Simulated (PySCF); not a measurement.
## Unknowns

Level of theory: GFN2-xTB structure, GIAO PBE0/pcSseg-1 shieldings, in PySCF (one conformer, rapidly exchanging positions averaged, no solvent, no relativistic terms).

Chemical shifts δ = σref − σ; 1H, 13C against TMS, all at this level. Where no couplings were computed, multiplicities follow the n + 1 count of equivalent neighbours, and m marks all less simple cases (inequivalent or close neighbours, rings, F or P nearby). Shifts are as computed. Against solution values, carbons near 30 ppm lie about +3 ppm off and those near 130 ppm about +5 ppm; carbons on Cl a further +6 ppm. Of 1309 compounds with measured shifts, 239 miss one by over three times the rms of a fit or turn the order of signals round; such compounds aren't used in these exercises. Carbons bonded to Cl come out too deshielded.

Question: C$_{7}$H$_{11}$ClOSi. 1H NMR (500 MHz, computed): δ 7.04 (s, 1H), 6.68 (m, 1H), 6.04 (br s, 1H), 5.44 (br s, 1H), 5.06 (m, 1H), 4.60 (m, 1H), 4.48 (q, 2H), 0.44 (t, 3H). 13C{1H} NMR (computed): δ 156.8 (CH), 152.7 (C), 145.0 (CH), 127.4 (C), 126.3 (CH2), 99.0 (CH2), -1.9 (CH3). Identify the compound.

Answer: `C=CO/C=C(\Cl)C(=C)[SiH2]C`. Rings plus π bonds: 3 (no ring in the answer). 7 carbon signals for 7 carbons: no two carbons are equivalent. Carbon types of the structure: 2 × C, 2 × CH, 2 × CH2, 1 × CH3, leaving 2 H on heteroatoms. δC 156.8, 145.0: alkene carbon bearing oxygen; an sp2 carbon further deshielded by the attached heteroatom. δC 152.7: fully substituted alkene carbon; an sp2 carbon of a C=C bond. δC 127.4, 99.0: β carbon of an enol-ether or enamine type C=C. δC 126.3: terminal =CH2 carbon; the olefinic region.

The data come from this structure; uniqueness wasn't tested.

Question: C$_{5}$H$_{15}$NSi$_{3}$. 1H NMR (400 MHz, computed): δ 5.03 (m, 1H), 4.95 (m, 1H), 4.63 (s, 6H), 3.59 (m, 1H), 2.57 (m, 1H), 2.13 (s, 3H), 1.84 (m, 1H), 0.66 (m, 1H). 13C{1H} NMR (computed): δ 154.6 (C), 114.7 (CH2), 50.9 (C), 26.2 (CH3), 9.2 (CH2). Identify the compound.

Answer: `C=C(C)[C@]1(N([SiH3])[SiH3])C[SiH2]1`. Rings plus π bonds: 2 (1 ring in the answer). 5 carbon signals for 5 carbons: no two carbons are equivalent. Carbon types of the structure: 2 × C, 2 × CH2, 1 × CH3, leaving 8 H on heteroatoms. δC 154.6: fully substituted alkene carbon; the olefinic region. δC 114.7: terminal =CH2 carbon; the olefinic region. δC 26.2: allylic methyl carbon; saturated and bonded to C and H only. δH 2.13: hydrogen on an allylic methyl carbon; allylic position.

The data come from this structure; uniqueness wasn't tested.

Timing: two timed runs behind this (PBE0/pcSseg-1 NMR shielding; inputs of 21 to 24 atoms) took 2.1 min of wall time each, on one thread of Arm Neoverse N1. The hosts were shared with other jobs.
